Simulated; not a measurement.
The cluster Mo2C2⁺. Charge 1, multiplicity 2. Geometry PBE0-D4/def2-TZVP, that of the neutral singlet; atoms count from 1.

```csv
atom,x (Å),y (Å),z (Å)
Mo1,-1.136,0.817,0.825
Mo2,0.698,0.897,-0.308
C3,0.782,-0.965,-0.623
C4,-0.344,-0.748,0.106
```

In the def2 sets Mo takes a core potential; there is no spin–orbit coupling. The charge 1 doublet is spin-contaminated (final ⟨S²⟩ up to 1.63, 0.75 for a pure state). The structure comes from a short search, and lower isomers may exist.

(1) Estimate the Mulliken populations from the PBE0/def2-TZVP orbitals of the program.

(2) Where does the spin sit?

(3) And the Mayer bond orders between heavy atoms (over 0.3)?

Results:

(1) 
```json
{"atom": "Mo1", "charge (e)": "0.73", "spin (α − β)": "2.59", "d electrons": "4.61"}
{"atom": "Mo2", "charge (e)": "0.75", "spin (α − β)": "-1.57", "d electrons": "4.44"}
{"atom": "C3", "charge (e)": "-0.29", "spin (α − β)": "0.16", "d electrons": "–"}
{"atom": "C4", "charge (e)": "-0.18", "spin (α − β)": "-0.18", "d electrons": "–"}
```
Mulliken values depend strongly on the basis.

(2) Summed by element: Mo 1.02, C -0.02, of 1 unpaired in all. Largest on single atoms: Mo1 2.59, Mo2 -1.57, C4 -0.18.

(3) Mo1–Mo2 2.53 (2.16 Å); Mo1–C4 1.15 (1.90 Å); Mo2–C3 1.42 (1.89 Å); Mo2–C4 0.86 (1.99 Å); C3–C4 1.48 (1.36 Å).
